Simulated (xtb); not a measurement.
Someone meant to run GFN2-xTB (xtb) on Cl$_{2}$Sr (SMILES [Cl][Sr][Cl]), singlet, at a GFN2-xTB geometry (such geometries of metal compounds can be far from the true shape), atoms displaced at random by about 0.06 Å a coordinate.

Input for xtb:
```
$ xtb mol.xyz --gfn 2 --chrg 0 --uhf 0 --opt --cycles 2 --json

# file mol.xyz
3

Sr     0.26202959    -0.70735619     0.07838954
Cl     1.23364835     1.09428625    -1.44671082
Cl    -1.72048689     0.31707817     1.26535590
```

What the program printed (banner, timings and long lists left out):

```
                  HL-Gap            0.0718152 Eh            1.9542 eV
             Fermi-level           -0.3834737 Eh          -10.4349 eV

     #   Z          covCN         q      C6AA      α(0)
     1  38 Sr       1.380     0.599   453.513    63.073
     2  17 Cl       0.690    -0.300   108.302    15.916
     3  17 Cl       0.690    -0.300   108.304    15.916

 Mol. C6AA /au·bohr⁶  :       1670.507857
 Mol. C8AA /au·bohr⁸  :     196500.319059
 Mol. α(0) /au        :         94.906081

Wiberg/Mayer (AO) data.
largest (>0.10) Wiberg bond orders for each atom

 ---------------------------------------------------------------------------
     #   Z sym  total        # sym  WBO       # sym  WBO       # sym  WBO
 ---------------------------------------------------------------------------
     1  38 Sr   1.950 --     3 Cl   0.975     2 Cl   0.975
     2  17 Cl   1.170 --     1 Sr   0.975     3 Cl   0.196
     3  17 Cl   1.171 --     1 Sr   0.975     2 Cl   0.196
 ---------------------------------------------------------------------------

Topologies differ in total number of bonds
Writing topology from bond orders to xtbtopo.mol

molecular dipole:
                 x           y           z       tot (Debye)
 q only:        0.561      -1.545       0.178
   full:        0.587      -1.621       0.188       4.409
molecular quadrupole (traceless):
                xx          xy          yy          xz          yz          zz
 q only:       -2.480      -1.833       3.893       6.353       1.701      -1.413
  q+dip:       -3.021      -2.586       5.189       6.555       1.505      -2.168
   full:       -3.154      -2.526       5.204       7.391       1.831      -2.050

optimized geometry written to: xtbopt.xyz

           -------------------------------------------------
          | TOTAL ENERGY               -9.681164769079 Eh   |
          | GRADIENT NORM               0.000792111498 Eh/α |
          | HOMO-LUMO GAP               1.954190922924 eV   |
           -------------------------------------------------

normal termination of xtb
```

Question: What went wrong, and how is it mended?

Answer: --cycles 2 stops the optimiser early. The run doesn't converge: `*** FAILED TO CONVERGE GEOMETRY OPTIMIZATION IN 2 ITERATIONS ***`. Mend: leave the default.
```diff
-$ xtb mol.xyz --gfn 2 --chrg 0 --uhf 0 --opt --cycles 2 --json
+$ xtb mol.xyz --gfn 2 --chrg 0 --uhf 0 --opt --json
```
The mended run converges to -9.68117 Eh.
